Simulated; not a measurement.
## Molecular dynamics of CS2Si

input.yaml

```yaml
crystal:
  periodic: [false, false, false]
  atoms:
    - { symbol: S, position_ang: [1.384673, -0.504659, 1.643465] }
    - { symbol: C, position_ang: [0.572173, -0.302197, 0.339905] }
    - { symbol: Si, position_ang: [-0.348968, 0.900195, -0.816804] }
    - { symbol: S, position_ang: [-1.985999, 0.050761, -1.538853] }
basis:
  gaussian: { orbitals: def2-SVP }
hamiltonian:
  xc: b3lyp
  dispersion: d4
md:
  timestep: 1.0
  n_steps: 250
  ensemble: nve
  temperature: 400.0
  initial_velocities: maxwell_boltzmann
  seed: 11016
scf:
  lower_state_search: "off"
```

Command:

```bash
$ dft run input.yaml --threads 1 --pin off --max-ram 2048MiB --backend cpu --events-out ev --progress --plain --runs-dir out
```

It goes on from the last frame of an earlier run, with new velocities.

Output, in part (one step line in 9, the closing report, with atoms numbered from 0):

```
md step     0: t =     0.00 fs  T =   400.0 K  F+E_penalty+E_count = -30574.78128306 eV  E_kin = 0.103408 eV  conserved = -30574.67787506 eV  (19 SCF iters)
md step     9: t =     9.00 fs  T =   142.0 K  F+E_penalty+E_count = -30574.71402354 eV  E_kin = 0.036718 eV  conserved = -30574.67730581 eV  (18 SCF iters)
md step    18: t =    18.00 fs  T =   219.1 K  F+E_penalty+E_count = -30574.73398086 eV  E_kin = 0.056653 eV  conserved = -30574.67732754 eV  (19 SCF iters)
md step    27: t =    27.00 fs  T =   363.3 K  F+E_penalty+E_count = -30574.77175270 eV  E_kin = 0.093922 eV  conserved = -30574.67783027 eV  (24 SCF iters)
md step    36: t =    36.00 fs  T =   219.1 K  F+E_penalty+E_count = -30574.73421941 eV  E_kin = 0.056651 eV  conserved = -30574.67756876 eV  (25 SCF iters)
md step    45: t =    45.00 fs  T =   200.0 K  F+E_penalty+E_count = -30574.72900780 eV  E_kin = 0.051704 eV  conserved = -30574.67730356 eV  (18 SCF iters)
md step    54: t =    54.00 fs  T =   237.5 K  F+E_penalty+E_count = -30574.73913622 eV  E_kin = 0.061407 eV  conserved = -30574.67772883 eV  (23 SCF iters)
md step    63: t =    63.00 fs  T =   182.3 K  F+E_penalty+E_count = -30574.72477641 eV  E_kin = 0.047121 eV  conserved = -30574.67765530 eV  (24 SCF iters)
md step    72: t =    72.00 fs  T =   173.2 K  F+E_penalty+E_count = -30574.72209717 eV  E_kin = 0.044780 eV  conserved = -30574.67731675 eV  (18 SCF iters)
md step    81: t =    81.00 fs  T =   201.3 K  F+E_penalty+E_count = -30574.72964601 eV  E_kin = 0.052036 eV  conserved = -30574.67761036 eV  (26 SCF iters)
md step    90: t =    90.00 fs  T =   333.6 K  F+E_penalty+E_count = -30574.76398867 eV  E_kin = 0.086230 eV  conserved = -30574.67775907 eV  (25 SCF iters)
md step    99: t =    99.00 fs  T =   284.4 K  F+E_penalty+E_count = -30574.75083376 eV  E_kin = 0.073514 eV  conserved = -30574.67732024 eV  (19 SCF iters)
md step   108: t =   108.00 fs  T =   274.5 K  F+E_penalty+E_count = -30574.74847040 eV  E_kin = 0.070977 eV  conserved = -30574.67749384 eV  (26 SCF iters)
md step   117: t =   117.00 fs  T =   442.2 K  F+E_penalty+E_count = -30574.79220745 eV  E_kin = 0.114308 eV  conserved = -30574.67789987 eV  (26 SCF iters)
md step   126: t =   126.00 fs  T =   264.5 K  F+E_penalty+E_count = -30574.74572514 eV  E_kin = 0.068377 eV  conserved = -30574.67734767 eV  (19 SCF iters)
md step   135: t =   135.00 fs  T =   228.1 K  F+E_penalty+E_count = -30574.73615603 eV  E_kin = 0.058958 eV  conserved = -30574.67719758 eV  (26 SCF iters)
md step   144: t =   144.00 fs  T =   448.4 K  F+E_penalty+E_count = -30574.79367079 eV  E_kin = 0.115910 eV  conserved = -30574.67776109 eV  (26 SCF iters)
md step   153: t =   153.00 fs  T =   306.8 K  F+E_penalty+E_count = -30574.75685715 eV  E_kin = 0.079322 eV  conserved = -30574.67753532 eV  (24 SCF iters)
md step   162: t =   162.00 fs  T =   220.5 K  F+E_penalty+E_count = -30574.73417043 eV  E_kin = 0.056994 eV  conserved = -30574.67717602 eV  (17 SCF iters)
md step   171: t =   171.00 fs  T =   352.2 K  F+E_penalty+E_count = -30574.76866026 eV  E_kin = 0.091058 eV  conserved = -30574.67760192 eV  (24 SCF iters)
md step   180: t =   180.00 fs  T =   260.1 K  F+E_penalty+E_count = -30574.74482815 eV  E_kin = 0.067230 eV  conserved = -30574.67759859 eV  (25 SCF iters)
md step   189: t =   189.00 fs  T =   202.1 K  F+E_penalty+E_count = -30574.72947442 eV  E_kin = 0.052237 eV  conserved = -30574.67723724 eV  (18 SCF iters)
md step   198: t =   198.00 fs  T =   240.2 K  F+E_penalty+E_count = -30574.73962066 eV  E_kin = 0.062109 eV  conserved = -30574.67751209 eV  (25 SCF iters)
md step   207: t =   207.00 fs  T =   196.1 K  F+E_penalty+E_count = -30574.72831439 eV  E_kin = 0.050692 eV  conserved = -30574.67762249 eV  (19 SCF iters)
md step   216: t =   216.00 fs  T =   197.1 K  F+E_penalty+E_count = -30574.72826241 eV  E_kin = 0.050944 eV  conserved = -30574.67731850 eV  (18 SCF iters)
md step   225: t =   225.00 fs  T =   180.9 K  F+E_penalty+E_count = -30574.72417082 eV  E_kin = 0.046772 eV  conserved = -30574.67739919 eV  (25 SCF iters)
md step   234: t =   234.00 fs  T =   279.7 K  F+E_penalty+E_count = -30574.75005860 eV  E_kin = 0.072310 eV  conserved = -30574.67774891 eV  (25 SCF iters)
md step   243: t =   243.00 fs  T =   262.3 K  F+E_penalty+E_count = -30574.74527005 eV  E_kin = 0.067807 eV  conserved = -30574.67746264 eV  (18 SCF iters)
md step   250: t =   250.00 fs  T =   202.1 K  F+E_penalty+E_count = -30574.72975014 eV  E_kin = 0.052254 eV  conserved = -30574.67749568 eV  (25 SCF iters)
Total energy: -30574.72994197 eV, -1123.6006010709 hartree
Atom 0 at     1.535480    -0.521703     1.533863 Å, force    -0.982245     0.134970    -0.324945 eV/Å
Atom 1 at     0.176841    -0.168620     0.821118 Å, force     1.297859    -0.201033     0.564166 eV/Å
Atom 2 at    -0.397453     0.824154    -0.763490 Å, force     0.779114     0.516678     0.459043 eV/Å
Atom 3 at    -1.946225     0.084374    -1.656237 Å, force    -1.094729    -0.450615    -0.698264 eV/Å
Dipole moment:     0.574536     0.019678     0.423933 e Å
```

All steps were run. The conserved energy stayed within 0.19 meV per atom of its start (net change 0.095 meV per atom), so the integration is sound. A run of 0.25 ps of so small a system gives no equilibrium averages.

The same pairs are bonded in the first frame and the last. Pairs count as bonded within 1.25 times the sum of covalent radii (0.12 Å more for H–H).

Last frame:

```xyz
4
Properties=species:S:1:pos:R:3
S 1.536 -0.522 1.534
C 0.177 -0.169 0.821
Si -0.398 0.824 -0.763
S -1.946 0.084 -1.656
```

Time of the run: 5.7 min on 1 thread of Arm Neoverse V1, with other jobs on the host, peak memory 0.11 GiB.
